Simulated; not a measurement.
Numerical settings for the uranium ion U+, [Rn] 5f3 7s2. All-electron calculation, Dirac Kohn-Sham, PBE, spin-unpolarised, spherical densities, point nucleus; open shells fill j = l - 1/2 first. Program: a radial shooting solver on a logarithmic mesh with Libxc functionals. The defaults (mesh step 0.008 in ln r, mesh end at 40 bohr or more with all orbitals vanishing there, Anderson mixing 0.5 over 9 steps, residual threshold near 1e-9 with the energy settled to 1e-9 hartree or 1e-11 of itself, here a cap of 94 iterations) give E = -28082.727 hartree and 7s1/2 at -9.892 eV in 16 iterations. Times are rough (one thread of a shared host). Changes against that run (0 stands for a change within the tolerance of the run):

| setting | iterations | converged | E (mhartree) | e(7s1/2) (meV) | CPU (s) |
|---|---|---|---|---|---|
| mesh step in ln r 0.08 | 2 | no | diverged | - | 0.06 |
| mesh step in ln r 0.05 | 16 | yes | +0.396 | +0.0225 | 0.05 |
| mesh step in ln r 0.2 | 4 | no | diverged | - | 0.01 |
| residual threshold 1e-05 | 10 | yes | 0 | +0.171 | 0.17 |
| residual threshold 0.1 | 9 | yes | 0 | +0.651 | 0.16 |
| mixing 1.5 | 16 | yes | 0 | 0 | 0.21 |
| linear mixing, mixing 0.8 | 94 | no | 0 | 0 | 1 |
| linear mixing, mixing 0.5 | 30 | yes | 0 | 0 | 0.32 |
| mixing history 20 | 20 | yes | 0 | 0 | 0.25 |
| iteration cap 8 | 8 | no | 0 | +0.651 | 0.13 |

No run marked as converged misses the energy by more than 1 mhartree. A mesh that ends early acts as a hard wall.

Hardware for the timed runs behind this: one thread of Arm Neoverse V2. The machines were shared with other jobs.
